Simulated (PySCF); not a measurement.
## How methods differ on the ionisation energy of Bk⁹⁴⁺

Bk⁹⁴⁺ [He] 2s1 [2s1/2^1, M_J = 1/2] → Bk⁹⁵⁺ 1s2, as a difference of total energies. Computed with PySCF 2.14 in an uncontracted even-tempered set (16 s from 100 bohr⁻², ratio 2.4; 14 p from 130 bohr⁻², ratio 2.4; 5 d from 410 bohr⁻², ratio 2.6; 4 f from 610 bohr⁻², ratio 2.6), with the two-component X2C-1e Hamiltonian. Correlated levels: nothing frozen; the 26 highest virtual spinors dropped. "Screened" scales the spin-orbit matrix elements by Boettger's factors to mimic the two-electron term; Breit and QED terms are absent.

```tsv
method	ionisation energy (eV)	difference from reference (eV)
GHF (screened spin-orbit)	37528.3	+70.7
GMP2 (screened spin-orbit)	37528.6	+71.0
```

Reference: 37457.6 ± 0.9 eV (theoretical estimate listed by NIST; NIST Atomic Spectra Database, ionization energies).

For this ion Breit and QED terms and the two-electron picture change, all absent here, outweigh the correlation shift from GHF to GMP2.
